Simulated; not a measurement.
The numbers below are computed, except where a source is named.
Problem. Coulomb parameter of the 5f shell of the americium ion Am2+ in the model configuration [Rn] 5f6 7p1, as a second difference U = [E(n + 0.5) + E(n - 0.5) - 2 E(n)] / (0.5)^2 with all orbitals relaxed. "Bare": the charge of the atom changes with n. "Screened": the 7p shell takes up the change at fixed total charge, which measures U(5f,5f) + U(7p,7p) - 2 U(5f,7p). Code: a radial shooting solver on a logarithmic mesh with Libxc functionals. Model: scalar-relativistic Kohn-Sham, PBE, spin-unpolarised, spherical densities, point nucleus. Estimate both.

Solution. U(bare) = 13.382 eV, U(screened by 7p) = 5.115 eV, against the Slater integral F0(5f,5f) = 19.868 eV with frozen orbitals.

Run times: 5 timed runs behind this took 0.25 to 0.27 s of wall time each (median 0.26 s), on one thread (processor not recorded).
